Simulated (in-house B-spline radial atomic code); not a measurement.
Orbital energies and mean radii along the 102-electron series, configuration [Rn] 5f14 7s2. The effective charge is n√(-2ε), a non-relativistic measure. Computed with a radial B-spline atomic code at the basis-set limit: Dirac-Hartree-Fock, average of the configuration, finite nuclei.

```json
{"ion": "No", "Z": "102", "energy of 6s1/2 (Eh)": "-2.7954", "mean radius of 6s1/2 (bohr)": "1.2266", "energy of 7s1/2 (Eh)": "-0.20933", "mean radius of 7s1/2 (bohr)": "4.0298", "energy of 5d5/2 (Eh)": "-5.986", "mean radius of 5d5/2 (bohr)": "0.73362", "energy of 5f5/2 (Eh)": "-0.56688", "mean radius of 5f5/2 (bohr)": "1.0149", "effective charge of 6s1/2": "14.187"}
{"ion": "Lr+", "Z": "103", "energy of 6s1/2 (Eh)": "-3.3747", "mean radius of 6s1/2 (bohr)": "1.1888", "energy of 7s1/2 (Eh)": "-0.48866", "mean radius of 7s1/2 (bohr)": "3.3248", "energy of 5d5/2 (Eh)": "-6.73", "mean radius of 5d5/2 (bohr)": "0.71902", "energy of 5f5/2 (Eh)": "-1.12", "mean radius of 5f5/2 (bohr)": "0.95861", "effective charge of 6s1/2": "15.588"}
{"ion": "Rf2+", "Z": "104", "energy of 6s1/2 (Eh)": "-4.0378", "mean radius of 6s1/2 (bohr)": "1.152", "energy of 7s1/2 (Eh)": "-0.82181", "mean radius of 7s1/2 (bohr)": "2.9284", "energy of 5d5/2 (Eh)": "-7.5693", "mean radius of 5d5/2 (bohr)": "0.70467", "energy of 5f5/2 (Eh)": "-1.7649", "mean radius of 5f5/2 (bohr)": "0.91208", "effective charge of 6s1/2": "17.051"}
```

Run times: 3 timed runs behind this took 1.9 to 2.5 s of wall time each, on one thread (processor not recorded).
